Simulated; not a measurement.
The moscovium ion Mc0.9+, configuration [Rn] 5f14 6d10 7s(up 1, down 0.1) 7p3 (fractional occupations, a model configuration). Calculated with a radial shooting solver on a logarithmic mesh with Libxc functionals: non-relativistic Kohn-Sham, PBE, spin-polarised, spherical densities, point nucleus; open shells are filled with parallel spins first (spin-orbit coupling, left out, can overturn this in heavy ions); relativity is left out, which matters for an element this heavy.

X-ray form factor f0, the Fourier transform of the density (f0(0) = 114.1):

| sin(theta)/lambda (1/angstrom) | f0 (electrons) |
|---|---|
| 0.05 | 112.510 |
| 0.1 | 108.427 |
| 0.15 | 103.188 |
| 0.2 | 97.723 |
| 0.25 | 92.383 |
| 0.3 | 87.256 |
| 0.4 | 77.842 |
| 0.5 | 69.837 |
| 0.6 | 63.207 |
| 0.8 | 52.763 |
| 1 | 44.679 |
| 1.25 | 37.237 |
| 1.5 | 32.049 |
| 2 | 24.430 |

The calculation behind this took 0.31 s of wall time on one thread (processor not recorded).
